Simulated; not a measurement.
`FBSCF` and `FCS[SiH2]Cl` differ in one atom or group.

PBE0-D4/def2-TZVP geometries, multiplicity 1. Each molecule was computed in one conformer, which needn't be the lowest.

| property | `FBSCF` |
| --- | --- |
| size of the dipole moment (ωB97M-V/def2-TZVPP) / D | 1.51 |
| HOMO energy (PBE0/def2-TZVPP) / eV | -8.35 |
| LUMO energy (PBE0/def2-TZVPP) / eV | -0.85 |
| HOMO energy (B3LYP/def2-TZVPP) / eV | -8.10 |
| size of the dipole moment (B3LYP/def2-TZVPP) / D | 1.53 |
| HOMO energy (ωB97M-V/def2-TZVPP) / eV | -10.53 |

(1) Give the same properties after the change, and the shifts. (Best estimate.)

Results:

(1) Computed: 
```tsv
property	`FCS[SiH2]Cl`	shift
size of the dipole moment (ωB97M-V/def2-TZVPP) / D	0.63	-0.88
HOMO energy (PBE0/def2-TZVPP) / eV	-7.86	0.49
LUMO energy (PBE0/def2-TZVPP) / eV	-0.39	0.46
HOMO energy (B3LYP/def2-TZVPP) / eV	-7.61	0.49
size of the dipole moment (B3LYP/def2-TZVPP) / D	0.63	-0.90
HOMO energy (ωB97M-V/def2-TZVPP) / eV	-10.05	0.48
```

Dipoles are sizes alone; their direction can turn.

B3LYP here is the variant with VWN-RPA as its local correlation; programs differ in this.

Positive LUMOs are unbound, so they and the gaps depend on the basis.

Wall times of runs on species here (8 to 9 atoms): PBE0-D4/def2-TZVPP single point (2 runs), 3.5 to 3.8 s each on 2 to 4 threads; PBE0-D4/def2-TZVP vibrational analysis, 2.3 min on 2 threads. The processor was Arm Neoverse V1. The hosts were shared, so the times are rough. The program was a development build.
